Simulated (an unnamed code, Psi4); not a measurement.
Input for Psi4:
```
memory 2 GB

molecule {
0 1
C     0.00184574    0.00147866    0.33702587
H     0.00789083    0.00632154    1.44084271
F     0.02727377    1.24268325   -0.13386700
F     1.06198689   -0.64643979   -0.13124532
F    -1.09136790   -0.59793163   -0.11966522
}

set {
  basis sto-3g
  freeze_core true
  mp2_type conv
  scf_type pk
  puream true
  d_convergence 1e-8
}

energy('ccsd(t)')
print_variables()
```

Task: Convert this to an input for the unnamed code.

Result: Several could match; the one computed here: 
Unnamed-code input:
```yaml
crystal:
  periodic: [false, false, false]
  atoms:
    - {symbol: C, position_ang: [0.00184574, 0.00147866, 0.33702587]}
    - {symbol: H, position_ang: [0.00789083, 0.00632154, 1.44084271]}
    - {symbol: F, position_ang: [0.02727377, 1.24268325, -0.13386700]}
    - {symbol: F, position_ang: [1.06198689, -0.64643979, -0.13124532]}
    - {symbol: F, position_ang: [-1.09136790, -0.59793163, -0.11966522]}
basis:
  gaussian:
    orbitals: STO-3G
magnetization: {spin_polarized: false}
correlation: {method: ccsd_t, electrons: outside_noble_gas}
accuracy: high
```

Both were run: Psi4 gave -332.215924 Eh and the unnamed code -332.215924 Eh, 0.000 mEh apart.
